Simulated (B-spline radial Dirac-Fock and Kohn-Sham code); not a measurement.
X-ray lines that fill the L2 vacancy in Bh⁴⁺

System: Bh⁴⁺, [Rn] 5f14 6d3 (predicted ground configuration).

These are calculated numbers from a B-spline atomic structure program; the model is a relativistic independent-particle model: LDA orbitals of the hole state, radiative multipoles to third order, Auger rates from the Coulomb interaction with a continuum orbital, Dirac-Fock energies.

| line | multipole | energy (eV) | width (meV) | share (%) |
| --- | --- | --- | --- | --- |
| L2-L3 | M1 | 8282.6 | 3.05 | 0.0339 |
| Lη (L2-M1) | E1 | 23724.9 | 198 | 2.20 |
| L2-M3 | E2 | 26204.4 | 13.2 | 0.146 |
| Lβ1 (L2-M4) | E1 | 26939.5 | 6580 | 73.1 |
| Lγ5 (L2-N1) | E1 | 30195.4 | 57.1 | 0.635 |
| L2-N3 | E2 | 30987.4 | 4.44 | 0.0493 |
| Lγ1 (L2-N4) | E1 | 31343.2 | 1680 | 18.7 |
| L2-N6 | E2 | 31907.4 | 14.8 | 0.165 |
| L2-O1 | E1 | 32101.4 | 16.8 | 0.186 |
| Lγ6 (L2-O4) | E1 | 32501.2 | 404 | 4.49 |
| L2-P1 | E1 | 32631.9 | 3.79 | 0.0421 |
| L2-O6 | E2 | 32695.7 | 2.92 | 0.0324 |
| L2-P4 | E1 | 32735.6 | 15.0 | 0.167 |

The listed lines hold 100.0 % of the radiative rate. The radiative width is 9.00 eV in the length form and 9.26 eV in the velocity form; the two differ because the transition energies are not eigenvalue differences of the potential that gave the orbitals.
